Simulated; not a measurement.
Results of a calculation; reference values are marked as such.
Problem. Coulomb parameter of the 4f shell of the thulium ion Tm+ in the model configuration [Xe] 4f11 5d2 6s1, as a second difference U = [E(n + 0.25) + E(n - 0.25) - 2 E(n)] / (0.25)^2 with all orbitals relaxed. "Bare": the charge of the atom changes with n. "Screened": the 5d shell takes up the change at fixed total charge, which measures U(4f,4f) + U(5d,5d) - 2 U(4f,5d). Level of theory: Dirac Kohn-Sham, PBE, spin-unpolarised, spherical densities, finite nucleus; open shells are shared between the two j in proportion to 2j + 1; Fermi nuclear charge, rms radius 5.2256 fm (a radial shooting solver on a logarithmic mesh with Libxc functionals). Estimate both.

Solution. U(bare) = 17.168 eV, U(screened by 5d) = 6.121 eV, against the Slater integral F0(4f,4f) = 34.870 eV with frozen orbitals.

Timing: 5 timed runs behind this took 0.19 to 0.2 s of wall time each (median 0.19 s), on one thread (processor not recorded).
